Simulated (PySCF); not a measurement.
Chain-length series, n-germane amino/cyano (end groups after the name). Gas-phase values, no solvent. One relaxed conformer stands for each flexible species; it need not be the lowest. Strings in code marks are SMILES. All members: neutral, multiplicity 1. Level: PBE-D3(BJ)/def2-TZVP // PBE0-D3(BJ)/def2-SVP (PySCF). 

```csv
species,n (atoms other than H),1/n,HOMO–LUMO gap (eV)
`N#[C][GeH2][GeH2][GeH2][GeH2][GeH2][NH2]`,8,0.1250,4.17
`N#[C][GeH2][GeH2][GeH2][GeH2][NH2]`,7,0.1429,4.35
`N#[C][GeH2][GeH2][GeH2][NH2]`,6,0.1667,4.60
"`N#[C][GeH2][GeH2][NH2]` (C–Ge–Ge–N torsion 171°, Ge–Ge–N–H torsion -70°)",5,0.2000,withheld
`N#[C][GeH2][NH2]` (C–Ge–N–H torsion 64°),4,0.2500,5.00
```

Problem. Fit HOMO–LUMO gap = a + b·x to the 4 complete rows by least squares, with x = 1/n. Give a, b and the rms residual, and predict the withheld value.

Solution. Means of the 4 rows: x̄ = 0.17115, ȳ = 4.53 eV. Σ(x − x̄)² = 0.009165 and Σ(x − x̄)(y − ȳ) = 0.058447, so b = 6.377 and a = ȳ − b·x̄ = 3.439 eV. The rms residual is 0.061 eV. At x = 0.2 the line gives 4.71 eV. The run for `N#[C][GeH2][GeH2][NH2]` (C–Ge–Ge–N torsion 171°, Ge–Ge–N–H torsion -70°) gave 4.94 eV, so the line is off by 0.23 eV, more than twice the rms residual.

Codes: PySCF.
